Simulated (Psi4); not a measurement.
C2H9GaS (SMILES S.[CH3][GaH][CH3]), singlet, at a GFN2-xTB geometry (such geometries of metal compounds can be far from the true shape), atoms displaced at random by about 0.08 Å a coordinate; PBE0/STO-3G, gradient (Psi4 1.11).

Input for Psi4:
```
memory 2 GB

molecule {
0 1
  Ga    0.61103764    0.14119992   -0.11488089
  H     1.60931238   -1.00992636   -0.59470070
  C     1.02074668    0.94861797    1.74731593
  H     1.83614920    1.75007762    1.68008901
  H     1.07209989    0.07756721    2.44401828
  H     0.07153702    1.52040364    1.85193619
  C    -0.33672345    1.28987313   -1.47138434
  H     0.43875112    1.93983494   -2.10556847
  H    -1.18213115    1.83590585   -1.18904620
  H    -0.88317079    0.61195335   -2.56417090
  S    -1.39679890   -1.43959418    0.45718021
  H    -2.18604922   -0.64273556    0.17371619
  H    -1.23410166   -1.87591132   -0.83537412
symmetry c1
no_reorient
no_com
}

set basis sto-3g

gradient('pbe0')
print_variables()
```

Output, abridged:

```
gradient() will perform analytic gradient computation.

   => Loading Basis Set <=

    Name: STO-3G
    Role: ORBITAL
    Keyword: BASIS

         ---------------------------------------------------------
                                   SCF
               by Justin Turney, Rob Parrish, Andy Simmonett
                          and Daniel G. A. Smith
                              RKS Reference
         ---------------------------------------------------------

  ==> Geometry <==

    Molecular point group: c1
    Full point group: C1

    Geometry (in Angstrom), charge = 0, multiplicity = 1:

       Center              X                  Y                   Z               Mass
    ------------   -----------------  -----------------  -----------------  -----------------
         GA           0.611037640000     0.141199920000    -0.114880890000    68.925573500000
         H            1.609312380000    -1.009926360000    -0.594700700000     1.007825032230
         C            1.020746680000     0.948617970000     1.747315930000    12.000000000000
         H            1.836149200000     1.750077620000     1.680089010000     1.007825032230
         H            1.072099890000     0.077567210000     2.444018280000     1.007825032230
         H            0.071537020000     1.520403640000     1.851936190000     1.007825032230
         C           -0.336723450000     1.289873130000    -1.471384340000    12.000000000000
         H            0.438751120000     1.939834940000    -2.105568470000     1.007825032230
         H           -1.182131150000     1.835905850000    -1.189046200000     1.007825032230
         H           -0.883170790000     0.611953350000    -2.564170900000     1.007825032230
         S           -1.396798900000    -1.439594180000     0.457180210000    31.972071174400
         H           -2.186049220000    -0.642735560000     0.173716190000     1.007825032230
         H           -1.234101660000    -1.875911320000    -0.835374120000     1.007825032230

  Running in c1 symmetry.

  Rotational constants: A =      0.12779  B =      0.07456  C =      0.05567 [cm^-1]
  Rotational constants: A =   3830.91515  B =   2235.32149  C =   1668.99743 [MHz]
  Nuclear repulsion =  350.838698543309988

  Charge       = 0
  Multiplicity = 1
  Electrons    = 68
  Nalpha       = 34
  Nbeta        = 34

  ==> Algorithm <==

  SCF Algorithm Type is DF.
  DIIS enabled.
  MOM disabled.
  Fractional occupation disabled.
  Guess Type is SAD.
[...]
  @DF-RKS Final Energy: -2376.12685120759352
    Total Energy =                      -2376.1268512075935178
[...]
    M. Ernzerhof and G. E. Scuseria,  J. Chem. Phys. 110, 5029 (1999) (10.1063/1.478401)

    Deriv               =              1
    GGA                 =           TRUE
    Meta                =          FALSE

    Exchange Hybrid     =           TRUE
    MP2 Hybrid          =          FALSE

   => Exchange Functionals <=

    0.7500   Perdew, Burke & Ernzerhof

   => Exact (HF) Exchange <=

    0.2500               HF

   => Correlation Functionals <=

    1.0000   Perdew, Burke & Ernzerhof

   => LibXC Density Thresholds  <==

    XC_HYB_GGA_XC_PBEH:  1.00E-15

   => Molecular Quadrature <=

    Radial Scheme          =       TREUTLER
    Pruning Scheme         =           NONE
    Nuclear Scheme         =       TREUTLER

    Blocking Scheme        =         OCTREE
    BS radius alpha        =              1
    Pruning alpha          =              1
    Radial Points          =             75
    Spherical Points       =            302
    Total Points           =         277253
    Total Blocks           =           2105
    Max Points             =            256
    Max Functions          =             43
    Weights Tolerance      =       1.00E-15

  -Total Gradient:
     Atom            X                  Y                   Z
    ------   -----------------  -----------------  -----------------
       1       -0.029246474900    -0.014354482094     0.026224754471
       2        0.045252341119    -0.038302227620    -0.023495115626
       3        0.033468553809     0.006802563509     0.070019914317
       4        0.016554200114     0.039577753544    -0.011396494205
       5       -0.011258236648    -0.028673328931    -0.002511967932
       6       -0.013044754695     0.006923927453    -0.021083644483
       7       -0.050905202161     0.097203173367     0.103854238132
       8        0.039294138069     0.023658857541    -0.042552168606
       9        0.030947702572    -0.036151519938    -0.019476779848
      10       -0.042571276339    -0.042524714445    -0.087368593846
      11       -0.172786879925     0.132205386279    -0.037270141755
      12        0.145808958142    -0.144912370086     0.055347761034
      13        0.008432605790    -0.001401400030    -0.010298621206

  Variable Map:
  ----------------------------------------------------------------------------
[...]
  Array Variable Map:
  ----------------------------------------------------------------------------
[...]
[...]
```
